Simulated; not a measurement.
Trial structure: F2H6Si3 (intended: SMILES F[SiH2][Si@@H](F)[SiH3]), positions of F1 and Si5 exchanged.

```xyz
11

F     -1.8206     0.1439     0.3082
Si     1.8133     0.0494     0.3722
Si     0.0126    -0.1421    -0.9329
F     -0.0150    -1.6760    -1.6324
Si     1.7527    -1.1214     1.5840
H      1.8305     1.3868     0.9829
H      3.0267    -0.1409    -0.4361
H      0.0578     0.8809    -1.9879
H     -1.8559    -0.8785     1.3643
H     -3.0130     0.0175    -0.5426
H     -1.7890     1.4804     0.9203
```
Charge 0, spin multiplicity 1.

What does the optimisation end at, by B3LYP (VWN5)/def2-TZVP, restricted as run?

After 55 energy evaluations the energy has fallen by 399.6 kcal/mol and it ends as a complex of FH5Si3 + FH (closest contact F4···H10 1.8 Å), SMILES F.F[SiH2][SiH2][SiH]. Against the start: Newly counted as bonds: F1–H10 (1.47 → 0.93 Å), Si3–H11 (3.05 → 1.48 Å), Si5–H9 (3.62 → 1.52 Å). The end point (C1): very flat minimum (lowest mode 8i cm⁻¹; its symmetry is not resolved).

Final geometry:
```xyz
11

F     -3.7903    -0.8037    -1.0907
Si     1.8144    -0.0688     0.4279
Si    -0.0806     0.7789    -0.6868
F     -1.1045    -0.4711    -0.9739
Si     1.1160    -1.7284     2.0133
H      2.4164     1.1180     1.1015
H      2.7827    -0.5552    -0.5897
H      0.1985     1.3788    -2.0115
H      0.3396    -0.6448     2.7513
H     -2.8600    -0.7431    -1.0930
H     -0.8322     1.7393     0.1515
```

Another start of this set ends 74.2 kcal/mol lower at this level (the intended structure, SMILES F[SiH2][Si@@H](F)[SiH3]; C1). Distances between the pieces and their soft modes are only loosely converged. Bonds are judged by distance (1.2 times the sum of covalent radii, 1.32 for bridging hydrogen, 1.5 where pieces are held stiffly; atoms across a flat four-ring of two O, N, S or halogen bridges, and doubly bridged s-block atoms, are not joined).
